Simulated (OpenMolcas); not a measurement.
Pd2+ (d8) in a complex was computed by SS-CASPT2, IPEA 0.25 Eh, imaginary shift 0.1 Eh with the d shell active (OpenMolcas, ANO-RCC-VDZP on the metal). Its lowest spin-free states, and all those of the highest spin:

```csv
2S+1,Degeneracy,E (cm-1)
1,1,0
3,2,4760
3,2,5130
1,2,7870
3,1,11770
3,2,14720
1,2,15620
1,2,18680
3,2,19590
1,1,20360
1,2,22640
1,2,27160
3,1,28770
```

Task: Is the site octahedral, tetrahedral or cube-like, axial, or of lower symmetry?

Result: The states with 2S+1 = 3 have orbital degeneracies 2, 2, 1, 2, 2, 1. There are pairs but no triples, so the site is axial: not cubic, but with a proper or improper axis of order three or more. The run had Pd2+ with 2 ligands (cyanide (C-bound)) in linear coordination (D∞h) at 1.98 Å. Ligand basis ANO-RCC-VDZP.

Roots that are degenerate in the reference are averaged as groups; the widest CASPT2 spread within a group is 27 cm-1 (the 2-fold group of multiplicity 1 near 18700 cm-1 above the lowest state of its run). Shifts and gaps below about the spread of the groups concerned are not significant. Over all roots computed the reference weight is 0.71 to 0.75; a low but even weight reflects the number of correlated electrons. Real 4d8 and 5d8 ions are as a rule square planar and diamagnetic. The least metal-like active orbital is 66 % on the metal (Löwdin) and no ligand orbital is active, so the numbers are rough. Ligand-to-metal charge-transfer states are missing. With cyanide B can be far above the real value. With no ligand orbital active B as a rule stays too high, so bands that hang on it stand too high and its fall with covalency is understated. No π* orbital is active, which lowers the field, and the bond length is a model value, so 10Dq can be off either way by tens of per cent, and charge-transfer states below the high d-d states are missing. No measured value stands beside these numbers; the geometry was imposed, not optimised, and the real ion may take another.

Timing: the OpenMolcas run behind this (5 atoms in its input) took 15 s of wall time on one thread of Arm Neoverse V2. The command was `OMP_NUM_THREADS=1 MOLCAS_MEM=2457 MOLCAS_PROJECT=a pymolcas a.inp > a.log`. The host was shared with other jobs, which can slow a run.
